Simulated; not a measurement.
A set of 12 reactions (group exchange), with CCSD(T)/CBS values in kJ/mol:

```csv
reaction,ΔE
`C[SiH2][SiH](N)Cl` + `BC` → `BC[SiH](N)Cl` + `C[SiH3]`,-25.2
`C=C(O)[CH2][GaH2]` + `[CH3][AlH][CH3]` → `[CH3][Al]([CH3])[GaH2]` + `C=C(C)O`,-20.0
`C#[C][Ti]([OH])([F])[Cl]` + `CC(O)S` → `[OH][Ti]([F])([SH])[Cl]` + `C#CC(C)O`,-96.5
`[SiH3]CBC=S` + `C=NC` → `C=NBC[SiH3]` + `CC=S`,-119.0
`CC(C)(C)P` + `[SiH3][SeH]` → `P[SiH2][SeH]` + `CC(C)C`,-52.7
`FC1(I)CC1` + CH₄ → `CC1(I)CC1` + H–F,-61.2
`[SeH][SiH]([SeH])[SeH]` + `[OH][InH][SH]` → `[OH][In]([SH])[SeH]` + `[SeH][SiH2][SeH]`,-44.1
`[NH2][Sc]([NH2])[O][SiH3]` + `CCSS` → `[SiH3]CCSS` + `[NH2][Sc]([NH2])[OH]`,124.4
`CCB1C[Te]1` + `OP[SiH3]` → `CC[SiH2]PO` + `B1C[Te]1`,10.0
`FCC#C[SiH3]` + `C[Si](C)(O)Cl` → `C[Si](O)([SiH3])Cl` + `CC#CCF`,74.5
`C[Se]C[SiH3]` + `[Cl][AlH][Cl]` → `C[Se][Al]([Cl])[Cl]` + `C[SiH3]`,-160.4
`O[Si](F)([SiH3])[SiH3]` + CH₄ → `C[Si](F)([SiH3])[SiH3]` + H₂O,100.6
```

Computed with an electronic-structure code on PBE0-D4/def2-TZVP structures; ΔE is electronic, products minus reactants. CCSD(T)/CBS adds triple-zeta CCSD(T) − MP2 to the extrapolated MP2 energy (def2 sets, frozen cores). This one scheme is used for every species. DFT in def2-TZVPP. B3LYP here is the variant with VWN-RPA as its local correlation; programs differ in this. Elements past krypton have def2 core potentials. For Ga, I, In, Sc, Se, Te, Ti outer-core shells are correlated without core-valence functions, which leaves a few kJ/mol of doubt a bond. Scalar relativity is left out up to krypton. One conformer a species, not always the lowest. Close contacts that the SMILES don't draw, and that count in the energies: Ga···O 2.39 Å in `C=C(O)[CH2][GaH2]`.

Give the mean, mean absolute and largest difference (level minus CCSD(T)/CBS, kJ/mol) for: PBE-D4, ωB97X-V, ωB97M-V, B2PLYP, PBE, PBE0, B3LYP, SCS-MP2/def2-TZVPP, CCSD/def2-TZVPP, CCSD(T)/def2-TZVPP, MP2/def2-QZVPP, HF/CBS(def2), MP2/CBS(def2), CCSD/CBS(def2). (Best estimate.)

Computed: 
```csv
level,mean,mean absolute,largest
PBE-D4,-2.5,10.1,22.1
ωB97X-V,1.8,4.3,20.5
ωB97M-V,1.6,4.0,18.1
B2PLYP,0.8,5.6,18.2
PBE,-2.4,10.6,28.2
PBE0,-2.8,8.5,19.3
B3LYP,0.6,10.1,32.3
SCS-MP2/def2-TZVPP,2.5,4.0,7.1
CCSD/def2-TZVPP,1.5,2.5,5.4
CCSD(T)/def2-TZVPP,1.2,1.6,3.9
MP2/def2-QZVPP,-0.3,4.6,-12.6
HF/CBS(def2),4.1,11.7,33.0
MP2/CBS(def2),-0.9,4.6,-14.1
CCSD/CBS(def2),0.3,1.7,4.0
```

The largest T1 diagnostic in the set is 0.025, for `[OH][Ti]([F])([SH])[Cl]` (customary mark 0.02).

CCSD(T)/CBS is a level of theory with its own doubt, and the functionals carry their triple-zeta basis error, so these figures describe this set and don't rank the functionals.

Wall-clock times of runs on species here (2 to 16 atoms): PBE-D4/def2-TZVPP single point (46 runs), 0.2 to 16 s each on 2 to 4 threads, plus one NVIDIA H100 GPU for one of the runs; B97M-V/def2-TZVPP single point (39 runs), 0.45 to 15 s each on 2 to 4 threads; MP2/def2-QZVPP single point (39 runs), 4.1 s to 2.3 min each on 2 to 4 threads, plus one NVIDIA H100 GPU for 2 of the runs; PBE0-D4/def2-TZVP vibrational analysis (39 runs), 0.8 s to 4.5 min each on 2 to 4 threads. They ran on various AMD EPYC, Arm Neoverse and Intel Xeon processors (where recorded). Some hosts and some GPUs were shared with other jobs. The program was a development build.
